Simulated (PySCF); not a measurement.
Cost against size for one kind of job: GIAO PBE0/pcSseg-1 NMR shielding, non-relativistic, gas phase (PySCF 2.14.0, density-fitted response routines); work: shieldings, ring-centre shieldings, charges and field gradients. Hardware: Arm Neoverse N1, one thread, on a shared host. Other jobs ran on the host; a repeat could differ by tens of per cent or more. Peak memory is the resident size of the whole Python process, interpreter and libraries included.

| species (SMILES) | atoms | electrons | basis functions | SCF cycles | wall time | peak memory |
| --- | --- | --- | --- | --- | --- | --- |
| O[Si@@]1(CF)C=CO1 | 12 | 62 | 151 | 14 | 31 s | 0.71 GiB |
| F[SiH2]C1[SiH2]C[SiH2]1 | 15 | 72 | 168 | 13 | ? | ? |
| C1=C(n2cccc2)S[SiH2]1 | 16 | 80 | 202 | 14 | 67 s | 0.90 GiB |
| C=C1C=CC=CC=[C]1[AlH2] | 18 | 70 | 205 | 14 | 76 s | 0.92 GiB |
| C#C[C@@H]1[SiH2]C=C[SiH2][C@@H]1F | 18 | 82 | 212 | 14 | 74 s | 0.95 GiB |
| CS[Si@@H]([SiH3])NC1CC1 | 21 | 88 | 222 | 14 | ? | ? |
| C=C(C)[C@@H]1C[Se][C@@H]1BF | 19 | 94 | 227 | 12 | 1.7 min | 0.99 GiB |
| C=CC[C@@H]1C[Se][C@H]1BF | 19 | 94 | 227 | 12 | 99 s | 1.1 GiB |
| CCC[Si@H]1[SiH2][C@@H](C)[SiH2]1 | 24 | 88 | 237 | 13 | ? | ? |

Estimate the withheld figures.

`F[SiH2]C1[SiH2]C[SiH2]1`: 39 s, 0.72 GiB; `CS[Si@@H]([SiH3])NC1CC1`: 87 s, 1.1 GiB; `CCC[Si@H]1[SiH2][C@@H](C)[SiH2]1`: 1.7 min, 1.1 GiB.
